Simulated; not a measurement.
`[CH3][AlH][SnH2][OH]` + SiH₄ → `[CH3][AlH][SnH2][SiH3]` + H₂O  (formal exchange of groups at the Sn–O bond)

Gas-phase electronic energies from the program, PBE0-D4/def2-TZVP geometries. CBS: MP2 limit from def2 TZ/QZ plus the TZ coupled-cluster correction, frozen cores. This one scheme is used for every species. DFT in def2-TZVPP. B3LYP here is the variant with VWN-RPA as its local correlation; programs differ in this. Elements past krypton have def2 core potentials. For Sn outer-core shells are correlated without core-valence functions, which leaves a few kJ/mol of doubt a bond. One conformer a species, not always the lowest.

CCSD(T)/CBS gives -18.2 kJ/mol.

Q: Another level gave -16.6 kJ/mol. Which?
A. B3LYP/def2-TZVPP
B. ωB97X-V/def2-TZVPP
C. CCSD(T)/def2-TZVPP
D. PBE0/def2-TZVPP

A: C. CCSD(T)/def2-TZVPP -16.6, PBE0 -25.5, ωB97X-V -10.0, B3LYP -5.6 kJ/mol.

Largest T1 diagnostic among the species: 0.013.

In def2-TZVPP, CCSD(T) changes the Hartree–Fock value by −18.3 kJ/mol (the triples alone add −1.0 kJ/mol) and MP2 changes it by −19.0 kJ/mol. From PBE to PBE0 (25 % exact exchange), in def2-TZVPP and without D4, ΔE moves by −4.5 kJ/mol. The D4 term adds −5.4 kJ/mol with B3LYP and −3.3 kJ/mol with PBE0; it sums over pairs of atoms, weighted by their polarisabilities, and B3LYP, whose exchange is more repulsive, gets the larger term.

CCSD(T)/CBS has its own doubt, a few kJ/mol and more with outer-core shells, so smaller differences from it don't rank the levels.

Wall times of runs on species here (3 to 13 atoms): PBE0-D4/def2-TZVPP single point (4 runs), 0.2 to 4.6 s each on 2 to 4 threads; PBE0-D4/def2-TZVP vibrational analysis (2 runs), 0.8 to 9 s each on 2 threads; PBE0-D4/def2-TZVP relaxation (4 runs), 0.8 s to 2.5 min each on 2 to 4 threads; CCSD(T)/def2-TZVPP single point (4 runs), 0.3 s to 5.9 min each on 2 to 4 threads. The processor was Arm Neoverse V1 (where recorded). Some hosts were shared, and the program was a development build.
